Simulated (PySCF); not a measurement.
C3H8OS, SMILES COCSC.

Geometry: r2SCAN-D4/def2-SVP. One conformer was computed; it need not be the lowest.

Two levels are set side by side: PBE/def2-TZVP (PySCF) and B3LYP/def2-TZVP (PySCF). Same geometry, gas phase. Differences are taken from unrounded values.

```csv
quantity,B3LYP
orbital gap (eV),6.95
highest occupied level (eV),-6.41
lowest empty level (eV),0.54
dipole moment (D),2.17
mean polarisability (bohr³),62.1
```

What does PBE give, and how far is it from B3LYP? (Estimate from the structure and the level; the computed values follow.)


```
quantity                       PBE  PBE minus B3LYP
---------------------------  -----  ---------------
orbital gap (eV)              5.28            -1.67
highest occupied level (eV)  -5.40             1.01
lowest empty level (eV)      -0.12            -0.66
dipole moment (D)             2.09            -0.08
mean polarisability (bohr³)   63.9              1.8
```

Without exact exchange PBE keeps part of each electron's self-repulsion, which lifts occupied levels and narrows the gap. Differences between two approximate levels are no errors against the true value.

Rough cost on one machine, each run with all the roots and properties that it gave: B3LYP against PBE within a factor of 2.
